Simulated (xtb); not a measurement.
xtb input (GFN2-xTB):

```bash
xtb mol.xyz --gfn 2 --sp --chrg 0 --uhf 1
```
mol.xyz:
```
19

C      2.55092980     0.05999995    -0.38148346
C      1.13582222     0.45689305    -0.78758578
C      0.02592254    -0.19855405     0.07141675
C      0.13510911     0.19360314     1.50349011
C     -1.35786510     0.14256627    -0.50509109
C     -2.50329334    -0.61640794     0.15748917
H      2.77519043     0.37633379     0.63852734
H      3.29141287     0.51402166    -1.04251820
H      2.68274392    -1.02401482    -0.42980507
H      1.02399855     1.54421612    -0.73133825
H      0.96325388     0.17958024    -1.83228496
H      0.16729708    -1.28446569    -0.00426872
H      0.70911065    -0.38378882     2.21396004
H     -0.26874901     1.14236176     1.83646442
H     -1.35220231    -0.06811366    -1.57854039
H     -1.52120972     1.22120892    -0.40495286
H     -2.37259314    -1.69559150     0.04494076
H     -2.55376718    -0.40122154     1.22639780
H     -3.46423730    -0.34912879    -0.28599590
```

End of the output:

```
    16   1 H    0.999 --     5 C    0.977
    17   1 H    0.999 --     6 C    0.987
    18   1 H    0.999 --     6 C    0.986
    19   1 H    0.999 --     6 C    0.987
 ---------------------------------------------------------------------------

Topologies differ in total number of bonds
Writing topology from bond orders to xtbtopo.mol

molecular dipole:
                 x           y           z       tot (Debye)
Note: The following floating-point exceptions are signalling: IEEE_UNDERFLOW_FLAG IEEE_DENORMAL
normal termination of xtb
 q only:        0.021      -0.023      -0.161
   full:        0.042      -0.005      -0.171       0.449
molecular quadrupole (traceless):
                xx          xy          yy          xz          yz          zz
 q only:        0.661      -0.032      -0.100      -0.120      -0.169      -0.561
  q+dip:       -0.931      -0.800       0.982       0.336       0.448      -0.050
   full:       -0.095      -0.363       0.474       0.127       0.138      -0.378

           -------------------------------------------------
          | TOTAL ENERGY              -19.393355677414 Eh   |
          | GRADIENT NORM               0.020946860249 Eh/α |
          | HOMO-LUMO GAP               9.675132289650 eV   |
           -------------------------------------------------

------------------------------------------------------------------------
------------------------------------------------------------------------
 total:
 SCF:
```
